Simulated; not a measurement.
The erbium ion Er9+, 59 electrons, occupied as [Kr] 4d10 4f(5/2: 5, 7/2: 2) 5s2 5p(1/2: 2, 3/2: 2) (not the ground configuration). Method: Dirac Kohn-Sham, PBE, spin-unpolarised, spherical densities, finite nucleus; Fermi nuclear charge, rms radius 5.2516 fm; computed with a radial shooting solver on a logarithmic mesh with Libxc functionals.

Normalised radial functions P(r) = r R(r) (large component), r in bohr:

```
   r/bohr * 4f7/2 (the largest magnitude, 1.27, reaches the edge; | marks zero)
 0.001267 *
 0.001663 *
 0.002183 *
 0.002865 *
 0.003761 *
 0.004936 *
 0.006479 *
 0.008505 *
  0.01116 *
  0.01465 *
  0.01923 *
  0.02525 *
  0.03314 *
  0.04349 *
  0.05664 |*
  0.07434 | *
  0.09758 |    *
   0.1281 |         *
   0.1681 |                 *
   0.2207 |                            *
   0.2896 |                                        *
   0.3802 |                                                   *
    0.499 |                                                      *
    0.655 |                                                 *
   0.8597 |                                    *
    1.128 |                      *
    1.481 |          *
    1.944 |   *
    2.552 |*
     3.35 *
```

4f7/2: eigenvalue -170.76 eV, 0 radial nodes, <r> = 0.640 bohr, 90 % of the charge inside 1.03 bohr.

Timing: the run behind this took 0.12 s of wall time on one thread (processor not recorded).
